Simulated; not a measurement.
Reaction (hydrogenolysis of a Ge–O bond): `C=[CH][GeH2][OH]` + H₂ → `C=[CH][GeH3]` + H₂O

Computed with an electronic-structure code on PBE0-D4/def2-TZVP structures; ΔE is electronic, products minus reactants. CCSD(T)/CBS is the MP2 limit (def2-TZVPP, def2-QZVPP) plus CCSD(T) − MP2 in def2-TZVPP, frozen cores. This one scheme is used for every species. Functionals use def2-TZVPP. For Ge outer-core shells are correlated without core-valence functions, which leaves a few kJ/mol of doubt a bond. Scalar relativity is left out up to krypton. One conformer a species, not always the lowest.

```
          level  ΔE (eV)
         B2PLYP     0.08
           PBE0    -0.01
CCSD/def2-TZVPP     0.04
 CCSD/CBS(def2)     0.01
```

(1) What does CCSD(T)/CBS give? (Best estimate.)

Largest T1 diagnostic among the species: 0.012.

## Answers

(1) The calculation gave: +0.05 eV. The listed levels differ from it by 0.03, -0.06, -0.01, -0.04 eV.

The D4 term adds +0.05 eV with B3LYP and +0.03 eV with PBE0; it sums over pairs of atoms, weighted by their polarisabilities, and B3LYP, whose exchange is more repulsive, gets the larger term. In def2-TZVPP, CCSD(T) changes the Hartree–Fock value by +0.07 eV (the triples alone add +0.03 eV) and MP2 changes it by +0.13 eV. From PBE to PBE0 (25 % exact exchange), in def2-TZVPP and without D4, ΔE moves by −0.04 eV.

B3LYP here is the variant with VWN-RPA as its local correlation; programs differ in this.

CCSD(T)/CBS has its own doubt, a few kJ/mol and more with outer-core shells, so smaller differences from it don't rank the levels.

Wall-clock times of runs on species here (2 to 10 atoms): CCSD(T)/def2-QZVPP single point (2 runs), 0.15 to 1.4 s each on 2 threads; PBE0-D4/def2-TZVPP single point (4 runs), 0.05 to 3.1 s each on 2 to 4 threads; PBE0-D4/def2-TZVP relaxation (4 runs), 0.15 to 21 s each on 2 to 4 threads; CCSD(T)/def2-TZVPP single point (4 runs), 0.1 s to 1.8 min each on 2 to 4 threads. The processor was Arm Neoverse V2 (where recorded). Some hosts were shared, so the times are rough. The program was a development build.
